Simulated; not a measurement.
Values are calculated unless marked as measured or tabulated.
Exchange energies: the exact (Fock) value of the Kohn-Sham orbitals and density-functional approximations, in hartree. Species: S+ [Ne] 3s2 3p3; Sn3+ [Kr] 4d10 5s1; Bk93+ [He] 2s2; Am2+ [Rn] 5f7. Code: a radial shooting solver on a logarithmic mesh with Libxc functionals. Model: non-relativistic Kohn-Sham, exchange-only PBE, spin-polarised, spherical densities, point nucleus. Every spin shell is full or empty, so the densities are truly spherical. Functionals are evaluated on that one density, not self-consistently.

| functional | S+ | Sn3+ | Bk93+ | Am2+ |
|---|---|---|---|---|
| exact | -24.7405 | -157.998 | -78.8651 | -454.504 |
| LDA | -22.770 | -150.28 | -69.127 | -438.51 |
| PBEsol | -23.876 | -154.39 | -74.863 | -446.89 |
| RPBE | -24.747 | -157.61 | -79.311 | -453.46 |
| PW91 | -24.710 | -157.96 | -78.421 | -454.69 |
| PW86 | -24.866 | -157.67 | -79.468 | -452.47 |
| APBE | -24.889 | -158.46 | -79.379 | -455.46 |
| revTPSS | -24.627 | -156.53 | -79.141 | -450.47 |
| MVS | -24.688 | -158.11 | -78.211 | -454.69 |

Run times: 4 timed runs behind this needed 0.1 to 0.47 s of wall time each, on one thread (processor not recorded).
